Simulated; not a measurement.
Cf, configuration [Rn] 5f10 7s2 (the NIST ground configuration).

Calculated with a radial shooting solver on a logarithmic mesh with Libxc functionals: scalar-relativistic Kohn-Sham, PBEsol, spin-unpolarised, spherical densities, point nucleus.

Energy parts (eV):
total: -896289.01
kinetic: 1088581.82
electron-nucleus: -2301139.28
Hartree: 330490.08
exchange-correlation: -14221.62

Orbitals (lengths in bohr, moments of r in powers of bohr; r(90%) holds 90 % of the orbital's charge):
orbital,occ.,eigenvalue (eV),<1/r>,<r^4>,r(90%),<r>
1s,2,-135793.4,139.0,1.379e-07,0.0231,0.01237
2s,2,-26023.28,32.75,0.00001829,0.0814,0.05190
2p,6,-21063.08,26.20,0.00001795,0.0809,0.04936
3s,2,-6700.110,11.98,0.0006441,0.197,0.1342
3p,6,-5345.099,10.16,0.0008128,0.210,0.1401
3d,10,-4291.785,9.354,0.0006333,0.198,0.1278
4s,2,-1767.663,5.243,0.01261,0.413,0.2887
4p,6,-1326.789,4.519,0.01819,0.453,0.3141
4d,10,-925.8895,4.079,0.02243,0.479,0.3248
4f,14,-515.1803,3.741,0.02337,0.485,0.3157
5s,2,-402.5012,2.415,0.2093,0.829,0.5886
5p,6,-262.1156,2.055,0.3547,0.947,0.6670
5d,10,-126.3880,1.722,0.6945,1.12,0.7732
5f,10,-4.0909,1.132,9.164,1.96,1.204
6s,2,-56.3792,1.020,5.191,1.85,1.301
6p,6,-24.1938,0.7789,15.02,2.42,1.660
7s,2,-4.0027,0.3182,490.0,5.81,3.916

The highest occupied level is 7s at -4.003 eV. Summed over all electrons, <r^2> = 90.47 bohr^2, which gives a Langevin (diamagnetic) susceptibility term of -71.6 x 10^-6 cm^3/mol.

Cost: the calculation behind this took 0.24 s of wall time on one thread (processor not recorded).
